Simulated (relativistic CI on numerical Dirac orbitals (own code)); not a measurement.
# Sensitivity of the levels of Lv71+ to α and to the nuclear radius

Method of calculation: Dirac-Coulomb-Breit CI, separate exchange-only KLI orbitals for each configuration, derivatives by finite differences, unscaled Slater integrals, QED left out (own radial code, finite nucleus).

Configuration list (outside the closed core [Ar] 3d10): 4s²4p⁶4d⁹, 4s²4p⁶4d⁸4f, 4s²4p⁵4d¹⁰, 4s²4p⁵4d⁹4f, 4s4p⁶4d¹⁰, 4s4p⁶4d⁹4f, 4s²4p⁶4d⁸5s, 4s²4p⁴4d¹⁰4f. Levels of other configurations are missing.

With x = (α/α₀)² − 1 an excitation energy changes as ω = ω₀ + qx; K = 2q/ω₀ is the relative enhancement. Terms are leading LS components, so labels can repeat. The field-shift factor is F = δν/δ⟨r²⟩ for the transition from the lowest level.

Lowest level 4s²4p⁶4d⁹ ²D5/2.

```tsv
Level	ω₀ (cm⁻¹)	q (cm⁻¹)	K	F (GHz/fm²)
4s²4p⁶4d⁹ ²D3/2	1456034	1.531e+06	2.1	591
4s²4p⁶4d⁸4f ²F°5/2	3184624	21830	0.0137	806
4s²4p⁶4d⁸4f ⁴P°3/2	3212531	27560	0.0172	811
4s²4p⁶4d⁸4f ⁴F°7/2	3222931	27580	0.0171	812
4s²4p⁶4d⁸4f ²I°13/2	3243364	7734	0.00477	811
4s²4p⁶4d⁸4f ⁴G°9/2	3263994	17180	0.0105	814
4s²4p⁶4d⁸4f ²F°5/2	3273650	29870	0.0182	813
4s²4p⁶4d⁸4f ⁴H°11/2	3285028	14770	0.00899	814
4s²4p⁶4d⁸4f ²G°7/2	3319377	22470	0.0135	808
4s²4p⁶4d⁸4f ²D°3/2	3328939	25410	0.0153	818
4s²4p⁶4d⁸4f ²H°9/2	3355832	18760	0.0112	818
4s²4p⁶4d⁸4f ²P°1/2	3363492	20680	0.0123	818
4s²4p⁶4d⁸4f ²F°5/2	3467011	29280	0.0169	832
```

At this charge energies of transitions that change n are usually good to better than 1 %, and those within a shell (Δn = 0) to a few per cent.
